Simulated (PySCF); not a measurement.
# NoH: frontier orbitals

HSE06 at R = 2.086 Å; PySCF, spin-free X2C with a Gaussian nucleus, basis sets No cc-pVDZ-X2C, H cc-pVDZ-DK. State: doublet, about 14.0 electrons in the 5f shell (Mulliken). Only the outer orbitals are listed, counted within each symmetry.

```
spin  orbital  occ.  ε (eV)  on No (%)           main shells (%)
   α      18σ     1   -3.82         86  58 No s, 16 No p, 14 H s
   α      11π     0   -1.03        100           91 No p, 9 No d
   α      11π     0   -1.03        100           91 No p, 9 No d
   α      19σ     0   -0.63         99          54 No p, 44 No d
   β      17σ     1   -5.75         57           43 H s, 42 No s
   β      18σ     0   -2.41         83  52 No s, 20 No p, 17 H s
   β      11π     0   -0.35        100                   99 No p
   β      11π     0   -0.35        100                   99 No p
```

Q: Which are the highest filled and the lowest empty level, where do they sit, and how wide is the gap?

A: Highest filled α 18σ at -3.82 eV (in %: 58 No s, 16 No p, 14 H s); lowest empty β 18σ at -2.41 eV (in %: 52 No s, 20 No p, 17 H s); the gap at HSE06 is 1.41 eV.

- bond order (Mayer): 0.88
- ⟨S²⟩: 0.754
- charge on No (Mulliken, basis-dependent): 0.18
- charge on No (Löwdin, basis-dependent): 0.18
- dipole moment (positive dipole means No(−)H(+)): -2.81 D

Spin–orbit coupling is left out. With d or f electrons several states lie close, and the lowest PBE0 determinant need not be the measured ground state.
